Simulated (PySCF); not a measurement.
BeF₂, SMILES [F][Be][F]. Atoms are numbered in the order given.

```xyz
3

Be     0.0000     0.0000     0.0000
F      0.0000     0.0000    -1.3783
F      0.0000     0.0000     1.3783
```
Charge 0, spin multiplicity 1.

Geometry: PBE0-D3(BJ)/def2-TZVP. The isomer is the one that the SMILES or the coordinates give; other isomers of the formula were not compared.

Method: ωB97X/def2-TZVPD (PySCF).

Mulliken values depend strongly on the basis, most of all with diffuse functions as here. ESP charges are fitted to the potential on shells at 1.4 to 2.0 van der Waals radii. Atomic charges (e):

| atom | ESP fit | Mulliken | meta-Löwdin | IAO |
|---|---|---|---|---|
| Be1 | 0.95 | 0.49 | 1.60 | ? |
| F2 | -0.47 | -0.25 | -0.80 | ? |
| F3 | -0.47 | -0.25 | -0.80 | ? |

Question: Fill in the missing entries. (An estimate is asked for; the answer gives what the named calculation found.)

Answer: 
- Be1, IAO: 1.72
- F2, IAO: -0.86
- F3, IAO: -0.86
